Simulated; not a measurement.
The chlorine ion Cl+, configuration [Ne] 3s2 3p4.

All-electron calculation, Dirac Kohn-Sham, LDA (Slater exchange, Perdew-Zunger correlation), spin-unpolarised, spherical densities, finite nucleus; open shells fill j = l - 1/2 first; Fermi nuclear charge, rms radius 3.3654 fm. Program: a radial shooting solver on a logarithmic mesh with Libxc functionals.

Energy parts (hartree):
| part | energy |
|---|---|
| total | -459.60666 |
| kinetic | 461.68286 |
| electron-nucleus | -1090.83869 |
| Hartree | 195.90292 |
| exchange-correlation | -26.35375 |

Orbitals (lengths in bohr, moments of r in powers of bohr; r(90%) holds 90 % of the orbital's charge):
orbital	occ.	eigenvalue (hartree)	r(90%)	<r^4>
1s1/2	2	-101.2331	0.163	0.0003233
2s1/2	2	-9.71872	0.698	0.1007
2p1/2	2	-7.55298	0.675	0.09042
2p3/2	4	-7.49070	0.679	0.09225
3s1/2	2	-1.17761	2.25	10.93
3p1/2	2	-0.72008	2.65	20.94
3p3/2	2	-0.71472	2.66	21.32
4s1/2	0	-0.20549	6.54	781.7
3d3/2	0	-0.14997	5.39	374.5
3d5/2	0	-0.14983	5.40	375.7
4p1/2	0	-0.12693	8.54	2246
4p3/2	0	-0.12638	8.57	2278

The highest occupied level is 3p3/2 at -19.448 eV. Summed over all electrons, <r^2> = 20.63 bohr^2, which gives a Langevin (diamagnetic) susceptibility term of -16.3 x 10^-6 cm^3/mol. The density falls to 0.001 e/bohr^3 at r = 3.57 bohr. The electron density at the nucleus is 3567 e/bohr^3. For comparison, the ionisation energy in NIST's Atomic Spectra Database is 23.814 eV (measured). In exact Kohn-Sham theory the highest level is minus the ionisation energy, but local and semilocal functionals leave it too shallow, through self-interaction and a potential that decays too fast; potentials with the right tail come closer.

Beside tabulated values, note that spin-unpolarised runs miss the spin-polarisation part of the exchange energy of open shells.

The run behind this took 0.07 s of wall time on one thread (processor not recorded).
